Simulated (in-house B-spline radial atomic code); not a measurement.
Orbital energies and mean radii along the 101-electron series, configuration [Rn] 5f14 6d1. The effective charge is n√(-2ε), a non-relativistic measure. Computed with a B-spline radial code for spherical atoms: Dirac-Hartree-Fock, average of the configuration, finite nuclei.

```json
{"ion": "Db4+", "Z": "105", "energy of 6p3/2 (Eh)": "-2.8757", "mean radius of 6p3/2 (bohr)": "1.446", "energy of 6d5/2 (Eh)": "-1.5609", "mean radius of 6d5/2 (bohr)": "2.0021", "energy of 6p1/2 (Eh)": "-3.8211", "mean radius of 6p1/2 (bohr)": "1.2128", "energy of 6d3/2 (Eh)": "-1.6114", "mean radius of 6d3/2 (bohr)": "1.9179", "effective charge of 6p3/2": "14.389"}
{"ion": "Sg5+", "Z": "106", "energy of 6p3/2 (Eh)": "?", "mean radius of 6p3/2 (bohr)": "?", "energy of 6d5/2 (Eh)": "?", "mean radius of 6d5/2 (bohr)": "?", "energy of 6p1/2 (Eh)": "?", "mean radius of 6p1/2 (bohr)": "?", "energy of 6d3/2 (Eh)": "?", "mean radius of 6d3/2 (bohr)": "?", "effective charge of 6p3/2": "?"}
{"ion": "Bh6+", "Z": "107", "energy of 6p3/2 (Eh)": "-4.2001", "mean radius of 6p3/2 (bohr)": "1.3383", "energy of 6d5/2 (Eh)": "-2.6426", "mean radius of 6d5/2 (bohr)": "1.7294", "energy of 6p1/2 (Eh)": "-5.3762", "mean radius of 6p1/2 (bohr)": "1.1295", "energy of 6d3/2 (Eh)": "-2.7285", "mean radius of 6d3/2 (bohr)": "1.6608", "effective charge of 6p3/2": "17.39"}
{"ion": "Hs7+", "Z": "108", "energy of 6p3/2 (Eh)": "?", "mean radius of 6p3/2 (bohr)": "?", "energy of 6d5/2 (Eh)": "?", "mean radius of 6d5/2 (bohr)": "?", "energy of 6p1/2 (Eh)": "?", "mean radius of 6p1/2 (bohr)": "?", "energy of 6d3/2 (Eh)": "?", "mean radius of 6d3/2 (bohr)": "?", "effective charge of 6p3/2": "?"}
{"ion": "Mt8+", "Z": "109", "energy of 6p3/2 (Eh)": "-5.6847", "mean radius of 6p3/2 (bohr)": "1.2487", "energy of 6d5/2 (Eh)": "-3.8836", "mean radius of 6d5/2 (bohr)": "1.5494", "energy of 6p1/2 (Eh)": "-7.1326", "mean radius of 6p1/2 (bohr)": "1.0566", "energy of 6d3/2 (Eh)": "-4.0091", "mean radius of 6d3/2 (bohr)": "1.4902", "effective charge of 6p3/2": "20.231"}
{"ion": "Ds9+", "Z": "110", "energy of 6p3/2 (Eh)": "-6.4832", "mean radius of 6p3/2 (bohr)": "1.2093", "energy of 6d5/2 (Eh)": "-4.5598", "mean radius of 6d5/2 (bohr)": "1.4783", "energy of 6p1/2 (Eh)": "-8.0834", "mean radius of 6p1/2 (bohr)": "1.0236", "energy of 6d3/2 (Eh)": "-4.7067", "mean radius of 6d3/2 (bohr)": "1.4225", "effective charge of 6p3/2": "21.605"}
```

(1) Fill in the row of Sg5+.

(2) Fill in the row of Hs7+.

(3) How does the screening of 6p3/2 change?

Answers

(1) energy of 6p3/2 (Eh): -3.5168; mean radius of 6p3/2 (bohr): 1.3896; energy of 6d5/2 (Eh): -2.0807; mean radius of 6d5/2 (bohr): 1.8488; energy of 6p1/2 (Eh): -4.5725; mean radius of 6p1/2 (bohr): 1.1697; energy of 6d3/2 (Eh): -2.1485; mean radius of 6d3/2 (bohr): 1.7735; effective charge of 6p3/2: 15.913.

(2) energy of 6p3/2 (Eh): -4.9232; mean radius of 6p3/2 (bohr): 1.2916; energy of 6d5/2 (Eh): -3.2441; mean radius of 6d5/2 (bohr): 1.6318; energy of 6p1/2 (Eh): -6.23; mean radius of 6p1/2 (bohr): 1.0919; energy of 6d3/2 (Eh): -3.3493; mean radius of 6d3/2 (bohr): 1.5684; effective charge of 6p3/2: 18.827.

(3) Z less the effective charge goes from 90.61 at Z = 105 to 88.39 at Z = 110.

Timing: 6 timed runs behind this needed 0.91 to 2.8 s of wall time each (median 2 s), on one thread (processor not recorded).
